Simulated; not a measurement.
Reactions of C$_{2}$H$_{3}$F$_{3}$ (`FCC(F)F`).

Gas-phase electronic energies from the program, PBE0-D4/def2-TZVP geometries. CCSD(T)/CBS adds triple-zeta CCSD(T) − MP2 to the extrapolated MP2 energy (def2 sets, frozen cores). This one scheme is used for every species, atoms too. DFT in def2-TZVPP. No spin–orbit coupling; open shells (•) take unrestricted orbitals. Spin–orbit coupling would lower the free atoms: a little for C, F. Elements past krypton have def2 core potentials. Bonds to Br, I are less sure, by a few kJ/mol each and by 10 to 20 or more in all where they break to atoms, as the def2 sets lack core-valence functions. Scalar relativity is left out up to krypton. One conformer a species, not always the lowest. Close contacts that the SMILES don't draw, and that count in the energies: O···B 1.68 Å in `BCO`.

```json
{"reaction": "`FCC(F)F` → trifluoromethane + `[CH2]` (triplet)", "CCSD(T)/CBS(def2) (kJ/mol)": "?"}
{"reaction": "`FCC(F)F` → `[CH2]C(F)F`• + F•", "CCSD(T)/CBS(def2) (kJ/mol)": "485"}
{"reaction": "`FCC(F)F` + HI → `FCC(F)I` + H–F", "CCSD(T)/CBS(def2) (kJ/mol)": "-10"}
{"reaction": "`FCC(F)F` → difluoromethane + `[CH]F`", "CCSD(T)/CBS(def2) (kJ/mol)": "381"}
{"reaction": "`FCC(F)F` → 2 C• + 3 F• + 3 H•", "CCSD(T)/CBS(def2) (kJ/mol)": "3102"}
{"reaction": "`FCC(F)F` + `OCF` → `FCOCC(F)F` + H–F", "CCSD(T)/CBS(def2) (kJ/mol)": "?"}
{"reaction": "`FCC(F)F` + HCl → `FCC(F)Cl` + H–F", "CCSD(T)/CBS(def2) (kJ/mol)": "1"}
{"reaction": "`FCC(F)F` + HBr → `FC(F)Br` + fluoromethane", "CCSD(T)/CBS(def2) (kJ/mol)": "40"}
{"reaction": "`FCC(F)F` + H₂ → `CC(F)F` + H–F", "CCSD(T)/CBS(def2) (kJ/mol)": "?"}
{"reaction": "`FCC(F)F` + `BCO` → `BCOC(F)F` + fluoromethane", "CCSD(T)/CBS(def2) (kJ/mol)": "-3"}
```

Question: Fill in the missing values. (Best estimate.)

Answer: The calculation gave: `FCC(F)F` → trifluoromethane + `[CH2]` (triplet): +387.1 kJ/mol; `FCC(F)F` + `OCF` → `FCOCC(F)F` + H–F: -16.9 kJ/mol; `FCC(F)F` + H₂ → `CC(F)F` + H–F: -124.7 kJ/mol.

Largest T1 diagnostic: 0.018, for `[CH]F`.

Wall-clock times of runs on species here (2 to 12 atoms): PBE0-D4/def2-TZVPP single point (20 runs), 0.05 to 3.5 s each on 2 to 4 threads, plus one NVIDIA H100 GPU for one of the runs; CCSD(T)/def2-TZVPP single point (20 runs), 0.1 s to 3.4 min each on 2 to 4 threads, plus one NVIDIA H100 GPU for 2 of the runs; PBE0-D4/def2-TZVP relaxation (20 runs), 0.15 to 28 s each on 2 to 4 threads, plus one NVIDIA H100 GPU for one of the runs; PBE0-D4/def2-TZVP vibrational analysis (19 runs), 0.15 s to 2.2 min each on 2 to 4 threads. They ran on various AMD EPYC and Arm Neoverse processors (where recorded). Some hosts and some GPUs were shared, and the program was a development build.
